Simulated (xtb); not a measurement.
H2HfI2, triplet, at a GFN2-xTB geometry of the parent state (such geometries of metal compounds can be far from the true shape) (another spin typed on purpose, not shown lowest).

Here is a job for xtb.
```
$ xtb mol.xyz --gfn 1 --chrg 0 --uhf 2 --json

# file mol.xyz
5

Hf    -0.76624572    -0.43211545     0.54355670
I     -0.83512750     0.69617279    -2.02826489
I      1.92918833    -0.07918979     1.25216386
H     -1.75409959     0.60253026     1.62053960
H     -1.06143269    -2.19031726     0.37673281
```

Problem. What is the computed dipole moment (GFN1-xTB (xtb))?

Solution. 0.07 D

Problem. Estimate the total energy that GFN1-xTB returns for this input.

Solution. -10.1411 Eh

Problem. Give the partial charges in atom order at the level GFN1-xTB.

Solution. Hf1 0.74, I2 -0.12, I3 -0.12, H4 -0.25, H5 -0.25
